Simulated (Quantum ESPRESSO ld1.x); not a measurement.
Values are calculated unless marked as measured or tabulated.
All-electron atom: Pa75+ in [Ne] 3s2 3p4 (the NIST ground configuration). Level of theory: scalar-relativistic Kohn-Sham, PBE, spin-unpolarised, spherical densities, point nucleus (ld1.x of Quantum ESPRESSO 7.5).

Radial electron density D(r) = 4 pi r^2 rho(r):

| r (bohr) | D(r) (e/bohr) |
|---|---|
| 0.001788 | 43.18 |
| 0.001984 | 48.63 |
| 0.002219 | 55.02 |
| 0.002462 | 61.41 |
| 0.002732 | 68.21 |
| 0.003055 | 75.91 |
| 0.00339 | 83.31 |
| 0.003792 | 91.39 |
| 0.004208 | 98.83 |
| 0.004669 | 106.0 |
| 0.005222 | 113.2 |
| 0.005794 | 119.0 |
| 0.006429 | 123.8 |
| 0.007191 | 127.6 |
| 0.00798 | 129.6 |
| 0.008854 | 130.0 |
| 0.009904 | 128.7 |
| 0.01099 | 126.0 |
| 0.01229 | 122.0 |
| 0.01364 | 117.9 |
| 0.01513 | 114.0 |
| 0.01693 | 111.1 |
| 0.01878 | 110.5 |
| 0.02084 | 112.5 |
| 0.02331 | 118.1 |
| 0.02587 | 126.0 |
| 0.02893 | 136.7 |
| 0.0321 | 146.7 |
| 0.03562 | 154.9 |
| 0.03984 | 159.2 |
| 0.04421 | 157.0 |
| 0.04905 | 148.1 |
| 0.05487 | 131.7 |
| 0.06088 | 112.1 |
| 0.06755 | 91.80 |
| 0.07556 | 72.93 |
| 0.08384 | 61.07 |
| 0.09377 | 55.40 |
| 0.1041 | 55.36 |
| 0.1155 | 57.31 |
| 0.1291 | 57.73 |
| 0.1433 | 54.06 |
| 0.159 | 46.04 |
| 0.1778 | 34.25 |
| 0.1973 | 22.96 |
| 0.219 | 13.51 |
| 0.2449 | 6.511 |
| 0.2718 | 2.819 |
| 0.304 | 0.9470 |
| 0.3373 | 0.2837 |
| 0.3742 | 0.06928 |
| 0.4186 | 0.01181 |
| 0.4645 | 0.001764 |

D(r) has 3 maxima, at r = 0.00864, 0.0405, 0.124 bohr, and minima at 0.0183, 0.0984 bohr, inside which lie 1.90, 10.52 electrons.

Cost: the run behind this took 0.62 s of wall time on one thread (processor not recorded).
